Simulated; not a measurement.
# Molecular dynamics of C2H8N2Si

Input:

```yaml
crystal:
  periodic: [false, false, false]
  atoms:
    - { symbol: C, position_ang: [-1.10303, 1.271997, 0.032276] }
    - { symbol: Si, position_ang: [0.175491, -0.066814, 0.257433] }
    - { symbol: "N", position_ang: [1.494931, 0.519069, 1.171212] }
    - { symbol: C, position_ang: [-0.155418, -1.839223, 0.207709] }
    - { symbol: "N", position_ang: [0.463817, -0.923942, -1.301801] }
    - { symbol: H, position_ang: [-1.509941, 1.584383, 1.006044] }
    - { symbol: H, position_ang: [-0.673498, 2.164755, -0.449848] }
    - { symbol: H, position_ang: [-1.938436, 0.917215, -0.589121] }
    - { symbol: H, position_ang: [2.220871, -0.123462, 1.465956] }
    - { symbol: H, position_ang: [1.830991, 1.471054, 1.091475] }
    - { symbol: H, position_ang: [-1.198196, -2.121646, -0.016361] }
    - { symbol: H, position_ang: [0.684182, -1.98905, -0.848855] }
    - { symbol: H, position_ang: [-0.271466, -0.899136, -2.01142] }
basis:
  gaussian: { orbitals: def2-SVP }
hamiltonian:
  xc: pbe0
md:
  timestep: 0.5
  n_steps: 200
  ensemble: nve
  temperature: 100.0
  initial_velocities: maxwell_boltzmann
  seed: 2939
```

Command:

```bash
$ dft run input.yaml --threads 2 --pin off --max-ram 3072MiB --backend cpu --events-out ev --progress --plain --runs-dir out
```

It starts at the highest image of a converged band. Of that band: Neighbouring images differ by up to 1.6 eV, so the band resolves the path poorly. A vibrational analysis at the climbing image gives one clearly imaginary mode, 1205i cm⁻¹: a first-order saddle point.

Output, in part (one step line in 4, the closing report, with atoms numbered from 0):

```
md step     0: t =     0.00 fs  T =   100.0 K  F+E_penalty+E_count = -13043.91539863 eV  E_kin = 0.142186 eV  conserved = -13043.77321263 eV  (27 SCF iters)
md step     4: t =     2.00 fs  T =    71.2 K  F+E_penalty+E_count = -13043.87377571 eV  E_kin = 0.101289 eV  conserved = -13043.77248662 eV  (25 SCF iters)
md step     8: t =     4.00 fs  T =    63.4 K  F+E_penalty+E_count = -13043.86285774 eV  E_kin = 0.090199 eV  conserved = -13043.77265864 eV  (26 SCF iters)
md step    12: t =     6.00 fs  T =    64.1 K  F+E_penalty+E_count = -13043.86400486 eV  E_kin = 0.091157 eV  conserved = -13043.77284747 eV  (28 SCF iters)
md step    16: t =     8.00 fs  T =    56.4 K  F+E_penalty+E_count = -13043.85263665 eV  E_kin = 0.080206 eV  conserved = -13043.77243058 eV  (28 SCF iters)
md step    20: t =    10.00 fs  T =    86.6 K  F+E_penalty+E_count = -13043.89601236 eV  E_kin = 0.123197 eV  conserved = -13043.77281579 eV  (29 SCF iters)
md step    24: t =    12.00 fs  T =   120.4 K  F+E_penalty+E_count = -13043.94379540 eV  E_kin = 0.171238 eV  conserved = -13043.77255695 eV  (28 SCF iters)
md step    28: t =    14.00 fs  T =   177.5 K  F+E_penalty+E_count = -13044.02522576 eV  E_kin = 0.252451 eV  conserved = -13043.77277515 eV  (28 SCF iters)
md step    32: t =    16.00 fs  T =   243.2 K  F+E_penalty+E_count = -13044.11841931 eV  E_kin = 0.345785 eV  conserved = -13043.77263447 eV  (27 SCF iters)
md step    36: t =    18.00 fs  T =   326.7 K  F+E_penalty+E_count = -13044.23753057 eV  E_kin = 0.464573 eV  conserved = -13043.77295776 eV  (27 SCF iters)
md step    40: t =    20.00 fs  T =   399.1 K  F+E_penalty+E_count = -13044.34033092 eV  E_kin = 0.567502 eV  conserved = -13043.77282843 eV  (27 SCF iters)
md step    44: t =    22.00 fs  T =   445.1 K  F+E_penalty+E_count = -13044.40645603 eV  E_kin = 0.632875 eV  conserved = -13043.77358062 eV  (26 SCF iters)
md step    48: t =    24.00 fs  T =   404.9 K  F+E_penalty+E_count = -13044.34874432 eV  E_kin = 0.575777 eV  conserved = -13043.77296720 eV  (28 SCF iters)
md step    52: t =    26.00 fs  T =   375.5 K  F+E_penalty+E_count = -13044.30678424 eV  E_kin = 0.533840 eV  conserved = -13043.77294431 eV  (26 SCF iters)
md step    56: t =    28.00 fs  T =   359.6 K  F+E_penalty+E_count = -13044.28468511 eV  E_kin = 0.511251 eV  conserved = -13043.77343375 eV  (26 SCF iters)
md step    60: t =    30.00 fs  T =   295.5 K  F+E_penalty+E_count = -13044.19258951 eV  E_kin = 0.420155 eV  conserved = -13043.77243452 eV  (26 SCF iters)
md step    64: t =    32.00 fs  T =   269.0 K  F+E_penalty+E_count = -13044.15577793 eV  E_kin = 0.382516 eV  conserved = -13043.77326184 eV  (28 SCF iters)
md step    68: t =    34.00 fs  T =   212.0 K  F+E_penalty+E_count = -13044.07402641 eV  E_kin = 0.301484 eV  conserved = -13043.77254263 eV  (27 SCF iters)
md step    72: t =    36.00 fs  T =   201.2 K  F+E_penalty+E_count = -13044.05883353 eV  E_kin = 0.286021 eV  conserved = -13043.77281233 eV  (27 SCF iters)
md step    76: t =    38.00 fs  T =   211.9 K  F+E_penalty+E_count = -13044.07409461 eV  E_kin = 0.301244 eV  conserved = -13043.77285087 eV  (28 SCF iters)
md step    80: t =    40.00 fs  T =   242.7 K  F+E_penalty+E_count = -13044.11746630 eV  E_kin = 0.345017 eV  conserved = -13043.77244973 eV  (27 SCF iters)
md step    84: t =    42.00 fs  T =   336.6 K  F+E_penalty+E_count = -13044.25157961 eV  E_kin = 0.478556 eV  conserved = -13043.77302315 eV  (26 SCF iters)
md step    88: t =    44.00 fs  T =   428.5 K  F+E_penalty+E_count = -13044.38198959 eV  E_kin = 0.609230 eV  conserved = -13043.77275954 eV  (26 SCF iters)
md step    92: t =    46.00 fs  T =   531.6 K  F+E_penalty+E_count = -13044.52918842 eV  E_kin = 0.755921 eV  conserved = -13043.77326757 eV  (26 SCF iters)
md step    96: t =    48.00 fs  T =   589.7 K  F+E_penalty+E_count = -13044.61173242 eV  E_kin = 0.838473 eV  conserved = -13043.77325978 eV  (26 SCF iters)
md step   100: t =    50.00 fs  T =   584.5 K  F+E_penalty+E_count = -13044.60468747 eV  E_kin = 0.831066 eV  conserved = -13043.77362140 eV  (26 SCF iters)
md step   104: t =    52.00 fs  T =   508.0 K  F+E_penalty+E_count = -13044.49529649 eV  E_kin = 0.722342 eV  conserved = -13043.77295421 eV  (27 SCF iters)
md step   108: t =    54.00 fs  T =   459.1 K  F+E_penalty+E_count = -13044.42583191 eV  E_kin = 0.652815 eV  conserved = -13043.77301654 eV  (26 SCF iters)
md step   112: t =    56.00 fs  T =   433.4 K  F+E_penalty+E_count = -13044.38958182 eV  E_kin = 0.616280 eV  conserved = -13043.77330162 eV  (26 SCF iters)
md step   116: t =    58.00 fs  T =   421.5 K  F+E_penalty+E_count = -13044.37167075 eV  E_kin = 0.599260 eV  conserved = -13043.77241113 eV  (27 SCF iters)
md step   120: t =    60.00 fs  T =   508.4 K  F+E_penalty+E_count = -13044.49651606 eV  E_kin = 0.722821 eV  conserved = -13043.77369467 eV  (26 SCF iters)
md step   124: t =    62.00 fs  T =   550.4 K  F+E_penalty+E_count = -13044.55598171 eV  E_kin = 0.782605 eV  conserved = -13043.77337679 eV  (27 SCF iters)
md step   128: t =    64.00 fs  T =   573.0 K  F+E_penalty+E_count = -13044.58782388 eV  E_kin = 0.814686 eV  conserved = -13043.77313795 eV  (26 SCF iters)
md step   132: t =    66.00 fs  T =   582.3 K  F+E_penalty+E_count = -13044.60198763 eV  E_kin = 0.827970 eV  conserved = -13043.77401772 eV  (27 SCF iters)
md step   136: t =    68.00 fs  T =   479.9 K  F+E_penalty+E_count = -13044.45514060 eV  E_kin = 0.682326 eV  conserved = -13043.77281433 eV  (28 SCF iters)
md step   140: t =    70.00 fs  T =   383.4 K  F+E_penalty+E_count = -13044.31818554 eV  E_kin = 0.545129 eV  conserved = -13043.77305620 eV  (28 SCF iters)
md step   144: t =    72.00 fs  T =   308.5 K  F+E_penalty+E_count = -13044.21109940 eV  E_kin = 0.438688 eV  conserved = -13043.77241097 eV  (28 SCF iters)
md step   148: t =    74.00 fs  T =   337.6 K  F+E_penalty+E_count = -13044.25268058 eV  E_kin = 0.480064 eV  conserved = -13043.77261685 eV  (28 SCF iters)
md step   152: t =    76.00 fs  T =   431.7 K  F+E_penalty+E_count = -13044.38732585 eV  E_kin = 0.613886 eV  conserved = -13043.77344022 eV  (27 SCF iters)
md step   156: t =    78.00 fs  T =   463.9 K  F+E_penalty+E_count = -13044.43317763 eV  E_kin = 0.659621 eV  conserved = -13043.77355678 eV  (28 SCF iters)
md step   160: t =    80.00 fs  T =   410.1 K  F+E_penalty+E_count = -13044.35629425 eV  E_kin = 0.583074 eV  conserved = -13043.77322045 eV  (28 SCF iters)
md step   164: t =    82.00 fs  T =   334.9 K  F+E_penalty+E_count = -13044.24884424 eV  E_kin = 0.476150 eV  conserved = -13043.77269409 eV  (28 SCF iters)
md step   168: t =    84.00 fs  T =   313.4 K  F+E_penalty+E_count = -13044.21856281 eV  E_kin = 0.445600 eV  conserved = -13043.77296282 eV  (28 SCF iters)
md step   172: t =    86.00 fs  T =   347.4 K  F+E_penalty+E_count = -13044.26672078 eV  E_kin = 0.494015 eV  conserved = -13043.77270549 eV  (27 SCF iters)
md step   176: t =    88.00 fs  T =   424.1 K  F+E_penalty+E_count = -13044.37700095 eV  E_kin = 0.602959 eV  conserved = -13043.77404183 eV  (28 SCF iters)
md step   180: t =    90.00 fs  T =   407.0 K  F+E_penalty+E_count = -13044.35170639 eV  E_kin = 0.578657 eV  conserved = -13043.77304973 eV  (27 SCF iters)
md step   184: t =    92.00 fs  T =   413.9 K  F+E_penalty+E_count = -13044.36138244 eV  E_kin = 0.588472 eV  conserved = -13043.77291060 eV  (28 SCF iters)
md step   188: t =    94.00 fs  T =   462.9 K  F+E_penalty+E_count = -13044.43208478 eV  E_kin = 0.658139 eV  conserved = -13043.77394537 eV  (29 SCF iters)
md step   192: t =    96.00 fs  T =   442.6 K  F+E_penalty+E_count = -13044.40204415 eV  E_kin = 0.629280 eV  conserved = -13043.77276395 eV  (26 SCF iters)
md step   196: t =    98.00 fs  T =   469.7 K  F+E_penalty+E_count = -13044.44175383 eV  E_kin = 0.667783 eV  conserved = -13043.77397119 eV  (27 SCF iters)
md step   200: t =   100.00 fs  T =   434.7 K  F+E_penalty+E_count = -13044.39137303 eV  E_kin = 0.618068 eV  conserved = -13043.77330483 eV  (28 SCF iters)
Total energy: -13044.39140339 eV, -479.3725422684 hartree
Atom 0 at    -0.938435     1.443684    -0.062428 Å, force     0.138927    -0.223947    -0.000982 eV/Å
Atom 1 at     0.088521    -0.071316     0.448866 Å, force     1.059109     1.764155    -0.099045 eV/Å
Atom 2 at     1.453619     0.596542     1.291874 Å, force    -0.751878    -0.367580    -0.183275 eV/Å
Atom 3 at     0.105561    -1.679453    -0.011041 Å, force     0.869846    -0.936763    -2.126171 eV/Å
Atom 4 at     0.171530    -1.265749    -1.478797 Å, force    -0.128024    -0.233186     0.980953 eV/Å
Atom 5 at    -1.412141     1.839033     0.863428 Å, force    -0.072214    -0.051816    -0.418916 eV/Å
Atom 6 at    -0.271369     2.244365    -0.464763 Å, force    -0.293146    -0.423247     0.148678 eV/Å
Atom 7 at    -1.698831     1.174984    -0.830514 Å, force     0.268699     0.177187     0.480908 eV/Å
Atom 8 at     2.226554    -0.032945     1.461228 Å, force     0.088823     0.003645     0.150695 eV/Å
Atom 9 at     1.624057     1.548407     1.582079 Å, force    -0.050164     0.136330     0.097413 eV/Å
Atom 10 at     0.145263    -2.753589     0.099583 Å, force    -0.100055    -0.174272     0.961380 eV/Å
Atom 11 at     1.101437    -1.349207    -1.986739 Å, force    -1.502819    -0.194076     0.964804 eV/Å
Atom 12 at    -0.582659    -1.817900    -1.892333 Å, force     0.472896     0.523568    -0.956441 eV/Å
Dipole moment:     0.198805     0.273185    -0.027366 e Å
```

The run went to its last step. The conserved energy stayed within 0.075 meV per atom of its start (net change -0.0071 meV per atom), so the integration is sound. The kinetic energy rose, since the run started high on the potential surface and went downhill. A run of 0.1 ps of so small a system gives no equilibrium averages. The orbitals stay closed-shell, which can raise the energy where a bond breaks towards radicals; this wasn't checked here.

Between its relaxed ends the band would form N5–H12 and break C4–H12. These pairs go: N5–H12 1.18 → 1.06 Å, C4–H12 1.36 → 2.24 Å. In the last frame they stand as after the step (other bonds may differ from the relaxed reactants and products). Also joined: C4–N5 1.87 → 1.53 Å. It ends as one piece, C2H8N2Si. Pairs count as bonded within 1.25 times the sum of covalent radii (0.12 Å more for H–H).

Last frame:

```xyz
13
Properties=species:S:1:pos:R:3
C -0.938 1.444 -0.062
Si 0.088 -0.071 0.449
N 1.454 0.597 1.292
C 0.106 -1.679 -0.011
N 0.172 -1.266 -1.479
H -1.412 1.839 0.863
H -0.271 2.244 -0.465
H -1.699 1.175 -0.831
H 2.227 -0.033 1.461
H 1.624 1.548 1.582
H 0.145 -2.754 0.100
H 1.101 -1.349 -1.987
H -0.583 -1.818 -1.892
```

Run time: 5.5 min on 2 threads of Intel(R) Xeon(R) 6975P-C (Granite Rapids), with other jobs on the host, peak memory 0.28 GiB.
